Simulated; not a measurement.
Reactions of `F[CH](F)[GeH2][SiH3]`.

Computed with an electronic-structure code on PBE0-D4/def2-TZVP structures; ΔE is electronic, products minus reactants. CBS: MP2 limit from def2 TZ/QZ plus the TZ coupled-cluster correction, frozen cores. This one scheme is used for every species. Functionals use def2-TZVPP. B3LYP here is the variant with VWN-RPA as its local correlation; programs differ in this. For Ge outer-core shells are correlated without core-valence functions, which leaves a few kJ/mol of doubt a bond. Scalar relativity is left out up to krypton. Each species was taken in one conformer, which may not be the lowest. Close contacts that the SMILES don't draw, and that count in the energies: O···B 1.68 Å in `BCO`.

| reaction | B3LYP-D4 (kJ/mol) | ωB97M-V (kJ/mol) | PBE0-D4 (kJ/mol) | HF/CBS(def2) (kJ/mol) |
| --- | --- | --- | --- | --- |
| `F[CH](F)[GeH2][SiH3]` + `C=CCO` → `C=CCO[SiH3]` + `F[CH](F)[GeH3]` | -63 | -63 | -48 | -88 |
| `F[CH](F)[GeH2][SiH3]` + `CCC(C)(C)C` → `CC(C)(C)C[SiH3]` + `[CH3][GeH2][CH](F)F` | -3 | -7 | 1 | -5 |
| `F[CH](F)[GeH2][SiH3]` + `N=C=C(O)F` → `OC(F)=C=N[SiH3]` + `F[CH](F)[GeH3]` | -29 | -29 | -19 | -50 |
| `F[CH](F)[GeH2][SiH3]` + `N[SiH](N)Cl` → `N[SiH](Cl)N[SiH3]` + `F[CH](F)[GeH3]` | -32 | -35 | -23 | -47 |
| `F[CH](F)[GeH2][SiH3]` + `[SiH3]O[SiH3]` → `[SiH3][O][GeH2][SiH3]` + `FC(F)[SiH3]` | 66 | 67 | 65 | 68 |
| `F[CH](F)[GeH2][SiH3]` + `BCO` → `BCOC(F)F` + `[SiH3][GeH3]` | -28 | -25 | -25 | -75 |
| `F[CH](F)[GeH2][SiH3]` + `F[C@H]1O[C@@H]1Cl` → `[SiH3][GeH2][Cl]` + `FC(F)[C@H]1O[C@H]1F` | -142 | -146 | -144 | -176 |
| `F[CH](F)[GeH2][SiH3]` + `F[SiH3]` → `F[SiH2][GeH2][SiH3]` + `FCF` | -52 | -48 | -60 | -52 |
| `F[CH](F)[GeH2][SiH3]` + `CSBO` → `CSBO[SiH3]` + `F[CH](F)[GeH3]` | -68 | -67 | -53 | -94 |
| `F[CH](F)[GeH2][SiH3]` + `C[SiH2]O` → `C[SiH2]OC(F)F` + `[SiH3][GeH3]` | -20 | -24 | -24 | -42 |

(1) Give the CCSD(T)/CBS values in the same order. (Best estimate.)

Largest T1 diagnostic: 0.014, for `N=C=C(O)F`.

## Answers

(1) The program gave: -62, -5, -28, -33, 68, -22, -146, -53, -68, -17 kJ/mol.

Wall times of runs on species here (5 to 20 atoms): PBE0-D4/def2-TZVPP single point (27 runs), 0.45 to 6.5 s each on 2 to 4 threads, plus one NVIDIA H100 GPU for 2 of the runs; PBE0-D4/def2-TZVP vibrational analysis (18 runs), 7 s to 3.4 min each on 2 to 4 threads. They ran on various AMD EPYC, Arm Neoverse and Intel Xeon processors (where recorded). Some hosts and some GPUs were shared, so the times are rough. The program was a development build.
